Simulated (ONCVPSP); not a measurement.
## Building the ONCV potential for Cu (Z = 29) (PBEsol, scalar-relativistic).

ONCVPSP 4.0.1 was run on this input:

```
# ATOM AND REFERENCE CONFIGURATION
# atsym  z   nc   nv     iexc    psfile
  Cu 29.00    3    4  -116133      upf
#
#   n    l    f
    1    0    2.00
    2    0    2.00
    2    1    6.00
    3    0    2.00
    3    1    6.00
    3    2   10.00
    4    0    1.00
#
# PSEUDOPOTENTIAL AND OPTIMIZATION
# lmax
    2
#
#   l,   rc,      ep,       ncon, nbas, qcut
    0    1.05    0.00    5    8   13.10
    1    0.90    0.00    5    9   15.60
    2    0.90    0.00    4    9   20.10
#
# LOCAL POTENTIAL
# lloc, lpopt,  rc(5),   dvloc0
    2    5    0.90    0.00
#
# VANDERBILT-KLEINMAN-BYLANDER PROJECTORs
# l, nproj, debl
    0    3    0.80
    1    1    3.90
    2    0    2.10
#
# MODEL CORE CHARGE
# icmod, fcfact, rcfact
    3    2.50    1.45
#
# LOG DERIVATIVE ANALYSIS
# epsh1, epsh2, depsh
   -6.00    5.00    0.04
#
# OUTPUT GRID
# rlmax, drl
    6.00    0.01
#
# TEST CONFIGURATIONS
# ncnf
    4
# nvcnf
#   n    l    f
    4
    3    0    2.00
    3    1    6.00
    3    2   10.00
    4    0    0.00
#
    4
    3    0    2.00
    3    1    6.00
    3    2    9.00
    4    0    0.00
#
    4
    3    0    2.00
    3    1    6.00
    3    2    8.00
    4    0    0.00
#
    4
    3    0    2.00
    3    1    6.00
    3    2   10.00
    4    0    0.50
#
```

Command:

```bash
oncvpsp.x < Cu.dat > Cu.out
```

Resulting log (shortened: citation, most of the input echo, consistency checks and plot data are left out):

```
ONCVPSP  (Optimized Norm-Conservinng Vanderbilt PSeudopotential)
scalar-relativistic version 4.0.1

#   n    l    f        energy (Ha)
    1    0    2.00    -3.2497347E+02
    2    0    2.00    -3.9007500E+01
    2    1    6.00    -3.3677990E+01
    3    0    2.00    -4.2042910E+00
    3    1    6.00    -2.6459231E+00
    3    2   10.00    -1.8594224E-01
    4    0    1.00    -1.6936025E-01

Reference configufation results
  iterations    41
  all-electron total energy (Ha)   -1.65349048D+03

Begin loop to  construct optimized pseudo wave functions
and semi-local pseudopoentials for all angular momenta

   Wellstate for l =  0  n =  5
     eigenvalue =   0.6306
     asymptotic potential =   1.1306
     half-point radius =  4.7246

Calculating optimized projector #   1

 for l=   0

    Fraction of norm inside rc  0.891121
    Optimizing pswf for qcut=  13.10 a_B^-1,  ecut=  85.79 Ha
    Residual kinetic energy error=  9.81D-06 Ha

    Energy error per electron        Cutoff
         Ha          eV             Ha
         0.01000     0.27211       52.80
         0.00100     0.02721       65.97
         0.00010     0.00272       76.02
         0.00001     0.00027       86.55

Calculating optimized projector #   2

 for l=   0

    Fraction of norm inside rc  0.023741
    Optimizing pswf for qcut=  13.10 a_B^-1,  ecut=  85.79 Ha
    Residual kinetic energy error=  1.38D-06 Ha

    Energy error per electron        Cutoff
         Ha          eV             Ha
         0.01000     0.27211       33.56
         0.00100     0.02721       52.77
         0.00010     0.00272       66.61
         0.00001     0.00027       77.62

Calculating optimized projector #   3

 for l=   0

    Fraction of norm inside rc  0.022333
    Optimizing pswf for qcut=  13.10 a_B^-1,  ecut=  85.79 Ha
    Residual kinetic energy error=  1.66D-06 Ha

    Energy error per electron        Cutoff
         Ha          eV             Ha
         0.01000     0.27211       34.28
         0.00100     0.02721       53.50
         0.00010     0.00272       67.45
         0.00001     0.00027       78.76

Calculating optimized projector #   1

 for l=   1

    Fraction of norm inside rc  0.731376
    Optimizing pswf for qcut=  15.58 a_B^-1,  ecut= 121.40 Ha
    Residual kinetic energy error=  5.83D-06 Ha

    Energy error per electron        Cutoff
         Ha          eV             Ha
         0.01000     0.27211       35.31
         0.00100     0.02721       81.34
         0.00010     0.00272      101.25
         0.00001     0.00027      116.92

Calculating optimized projector #   1

 for l=   2

    Fraction of norm inside rc  0.526966
    Optimizing pswf for qcut=  20.09 a_B^-1,  ecut= 201.89 Ha
    Residual kinetic energy error=  1.92D-05 Ha

    Energy error per electron        Cutoff
         Ha          eV             Ha
         0.01000     0.27211      106.90
         0.00100     0.02721      131.20
         0.00010     0.00272      152.40
         0.00001     0.00027      665.91

Construct Vanderbilt / Kleinmman-Bylander projectors

B matrix Hermiticity error, ll=   0
   1   2    4.3386E-04
   1   3   -5.1142E-04
   2   3    2.0128E-05

  Orthonormal projector coefficients  6.8559E+01  1.5524E+01 -3.9606E+00

Model core correction analysis
  based on d2Exc/dn_idn_j

d2excae - all-electron derivatives

   -4.240909D-02   -3.944669D-02   -2.751166D-02   -1.532318D-03
   -3.944685D-02   -3.792420D-02   -2.718616D-02   -1.868360D-03
   -2.751200D-02   -2.718637D-02   -2.463616D-02   -7.531538D-03
   -1.532249D-03   -1.868159D-03   -7.528075D-03   -3.748604D-02

d2excps - pseudofunction derivatives with no core correction

   -4.334664D-02   -4.116151D-02   -3.087700D-02   -1.598702D-03
   -4.116158D-02   -3.934148D-02   -3.022184D-02   -1.954497D-03
   -3.087727D-02   -3.022202D-02   -2.647407D-02   -7.682455D-03
   -1.598625D-03   -1.954295D-03   -7.678996D-03   -3.748820D-02

rms 2nd derivative error    1.825117E-03

rmatch, rhocmatch    0.3458   85.3695

Teter function model core charge with specified parameters

d2excps - pseudofunction derivatives with core correction

   -4.131672D-02   -3.930433D-02   -2.926850D-02   -1.488492D-03
   -3.930443D-02   -3.768221D-02   -2.875998D-02   -1.854336D-03
   -2.926877D-02   -2.876017D-02   -2.518699D-02   -7.598599D-03
   -1.488416D-03   -1.854132D-03   -7.595138D-03   -3.748242D-02

rms 2nd derivative error    8.921727E-04

Pseudoatom total energy -196.626267

Diagnostic tests using Vanderbilt-Kleinman-Bylander pseudopotentials
  1 or more projectors used as specified by nproj input data

   l    rcore       rmatch      e in        delta e   norm test  slope test

   0   1.0520890   1.0840327  -4.2042910  -0.0000096   1.0002306   1.0002294
   0   1.0520890   1.0840327  -0.1693602   0.0000078   1.0000803   1.0000691
   0   1.0520890   1.0840327   0.6306397   0.0000694   1.0005128   1.0005128

   1   0.9005441   0.9278866  -2.6459231  -0.0000575   0.9999897   1.0000328

   2   0.9005441   0.9278866  -0.1859422   0.0000059   1.0000049   1.0000009

 Testing for bound ghosts
   n   l    E NL Schr. Eq   E Basis Diag.   E Cutoff

   1   0       -4.204301       -4.204278    315.99
   2   0       -0.169352        0.190522    315.99

   2   1       -2.645981       -2.644679    373.14

 Testing for highly-localized positive-energy ghosts
       l    <radius>/rc     E Basis Diag.   E Cutoff

       0        0.153298       41.940073    315.99  WARNING - GHOST(+)

Test configuration 0

   n   l     f        eae           eps        diff
   1   0  2.0000 -324.97347039
   2   0  2.0000  -39.00749990
   2   1  6.0000  -33.67798976
   3   0  2.0000   -4.20429104   -4.20430066   -9.62D-06
   3   1  6.0000   -2.64592314   -2.64598061   -5.75D-05
   3   2 10.0000   -0.18594224   -0.18593634    5.90D-06
   4   0  1.0000   -0.16936025   -0.16935242    7.83D-06

    Total energies and differences
      AE_ref= -1.65349048D+03  AE_tst= -1.65349048D+03  dif=  0.00D+00
      PS_ref= -1.96626267D+02  PS_tst= -1.96626267D+02  dif= -2.27D-13
      PSP excitation error=  2.27D-13

Test configuration 1

   n   l     f        eae           eps        diff
   1   0  2.0000 -325.28907822
   2   0  2.0000  -39.31314948
   2   1  6.0000  -33.98450218
   3   0  2.0000   -4.51954537   -4.51918759    3.58D-04
   3   1  6.0000   -2.96243084   -2.96213615    2.95D-04
   3   2 10.0000   -0.50135177   -0.50132216    2.96D-05

    Total energies and differences
      AE_ref= -1.65349048D+03  AE_tst= -1.65319260D+03  dif=  2.98D-01
      PS_ref= -1.96626267D+02  PS_tst= -1.96328429D+02  dif=  2.98D-01
      PSP excitation error=  4.00D-05

Test configuration 2

   n   l     f        eae           eps        diff
   1   0  2.0000 -325.91458699
   2   0  2.0000  -39.95090070
   2   1  6.0000  -34.62084051
   3   0  2.0000   -5.14282741   -5.14327329   -4.46D-04
   3   1  6.0000   -3.58067272   -3.58115045   -4.78D-04
   3   2  9.0000   -1.08797326   -1.08823677   -2.64D-04

    Total energies and differences
      AE_ref= -1.65349048D+03  AE_tst= -1.65240935D+03  dif=  1.08D+00
      PS_ref= -1.96626267D+02  PS_tst= -1.95545032D+02  dif=  1.08D+00
      PSP excitation error= -1.01D-04

Test configuration 3

psatom: WARNING lschvkbb convergence error n,l,iter=   3   2   3
ea(ii),et,emin,emax -1.859363E-01 -2.045300E-01 -2.045300E-01 -2.045300E-01
run_config: WARNING for fully non-local PS atom, stg. 1
 WARNING no output for configuration 4

Test configuration 4

psatom: WARNING lschvkbb convergence error n,l,iter=   3   2  33
ea(ii),et,emin,emax -2.598424E-01 -2.858266E-01 -2.858266E-01 -2.858266E-01
run_config: WARNING for fully non-local PS atom, stg. 1
 WARNING no output for configuration 5
```

The run took about 4.5 s on one core of a shared server CPU.
